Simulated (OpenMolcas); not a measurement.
# OpenMolcas run: At⁺

Input:

```
&GATEWAY
Coord
1

At 0.0 0.0 0.0
Basis=ANO-R2
Group=XYZ
NoMove
AngMom=0.0 0.0 0.0
AMFI
&SEWARD
* reference wave functions (RASSCF and RASSI steps not shown): 4 electrons in 3 orbitals (6p)
>>> COPY JOB001 $Project.JobIph
&CASPT2
Multistate=3 1 2 3
Frozen=15 19
IPEA=0.25
Imaginary=0.1
MaxIter=60
WThr=0.0 0.3 0.05
PrWF=0.5
NoMix
>>> COPY JOB002 $Project.JobIph
&CASPT2
Multistate=6 1 2 3 4 5 6
Frozen=15 19
IPEA=0.25
Imaginary=0.1
MaxIter=60
WThr=0.0 0.3 0.05
PrWF=0.5
NoMix
```

Output, cut to the results:

```
--- CASPT2 ---
Orbital specifications:
      -----------------------

      Symmetry species                           1   2
                                                ag  au
      Frozen orbitals                           15  19
      Inactive orbitals                          6   0
      Active orbitals                            0   3
      Secondary orbitals                        21  20
      Deleted orbitals                           0   0
      Number of basis functions                 42  42
Type of calculation                        MS-CASPT2
      Fock operator                              state-specific
      IPEA shift                                 0.25
      Real shift                                 0.00
      Imaginary shift                            0.10
      The input orbitals will be transformed to quasi-canonical
Reference energy:      -22867.1241310338
      E2 (Non-variational):      -0.5285980296
      Shift correction:          -0.0002769421
      E2 (Variational):          -0.5288749717
      Total energy:          -22867.6530060055
      Residual norm:              0.0000001550
      Reference weight:           0.90934
      Contributions to the CASPT2 correlation energy
      Active & Virtual Only:         -0.0326212245
      One Inactive Excited:          -0.1330573822
      Two Inactive Excited:          -0.3629194229
Reference energy:      -22867.1241310338
      E2 (Non-variational):      -0.5285980296
      Shift correction:          -0.0002769421
      E2 (Variational):          -0.5288749717
      Total energy:          -22867.6530060055
      Residual norm:              0.0000001550
      Reference weight:           0.90934
      Contributions to the CASPT2 correlation energy
      Active & Virtual Only:         -0.0326212245
      One Inactive Excited:          -0.1330573822
      Two Inactive Excited:          -0.3629194229
::    CASPT2 Root  1     Total energy: -22867.65300601
::    CASPT2 Root  2     Total energy: -22867.65300601
::    CASPT2 Root  3     Total energy: -22867.65300601
::    MS-CASPT2 Root  1     Total energy: -22867.65300601
::    MS-CASPT2 Root  2     Total energy: -22867.65300601
::    MS-CASPT2 Root  3     Total energy: -22867.65300601
--- CASPT2 ---
Orbital specifications:
      -----------------------

      Symmetry species                           1   2
                                                ag  au
      Frozen orbitals                           15  19
      Inactive orbitals                          6   0
      Active orbitals                            0   3
      Secondary orbitals                        21  20
      Deleted orbitals                           0   0
      Number of basis functions                 42  42
Type of calculation                        MS-CASPT2
      Fock operator                              state-specific
      IPEA shift                                 0.25
      Real shift                                 0.00
      Imaginary shift                            0.10
      The input orbitals will be transformed to quasi-canonical
Reference energy:      -22867.0768315160
      E2 (Non-variational):      -0.5351737765
      Shift correction:          -0.0003021206
      E2 (Variational):          -0.5354758971
      Total energy:          -22867.6123074131
      Residual norm:              0.0000000974
      Reference weight:           0.90613
      Contributions to the CASPT2 correlation energy
      Active & Virtual Only:         -0.0359749009
      One Inactive Excited:          -0.1350304672
      Two Inactive Excited:          -0.3641684084
Reference energy:      -22867.0768315160
      E2 (Non-variational):      -0.5349191674
      Shift correction:          -0.0003003450
      E2 (Variational):          -0.5352195124
      Total energy:          -22867.6120510284
      Residual norm:              0.0000000981
      Reference weight:           0.90633
      Contributions to the CASPT2 correlation energy
      Active & Virtual Only:         -0.0357201910
      One Inactive Excited:          -0.1350172909
      Two Inactive Excited:          -0.3641816855
::    CASPT2 Root  1     Total energy: -22867.61230741
::    CASPT2 Root  2     Total energy: -22867.61205103
::    CASPT2 Root  3     Total energy: -22867.61203527
::    CASPT2 Root  4     Total energy: -22867.61259342
::    CASPT2 Root  5     Total energy: -22867.61243420
::    CASPT2 Root  6     Total energy: -22867.55161310
::    MS-CASPT2 Root  1     Total energy: -22867.61289174
::    MS-CASPT2 Root  2     Total energy: -22867.61266822
::    MS-CASPT2 Root  3     Total energy: -22867.61222868
::    MS-CASPT2 Root  4     Total energy: -22867.61202977
::    MS-CASPT2 Root  5     Total energy: -22867.61186086
::    MS-CASPT2 Root  6     Total energy: -22867.55135516
```

Levels above the lowest, from the spin-orbit matrix with the single-state CASPT2 energies, averaged by term, on its diagonal:

```tsv
Configuration	Term	J	E (eV)	g	Term weight %	Second
6s² 6p⁴	³P	2	0.0000	1.403	81	20 ¹D
6s² 6p⁴	³P	0	1.214		58	42 ¹S
6s² 6p⁴	³P	1	2.527	1.501	100	
6s² 6p⁴	¹D	2	3.352	1.098	81	20 ³P
6s² 6p⁴	¹S	0	6.599		58	42 ³P
```

Term energies are means over components that CASPT2 splits; among the terms shown or strongly mixed into the levels shown the widest spread is 120 cm-1 (6s² 6p⁴ ¹D). Spin-orbit splittings of 6p shells tend to come out small when the coupling is added on scalar orbitals. With the s shell closed, the reference lacks s² → p² mixing. Only configurations of the active space appear.

The term weight is that of the spin-free term in the level, not the purity of its configuration.

Cost: the OpenMolcas run behind this took 2.4 s (wall time) on one thread (processor not recorded).
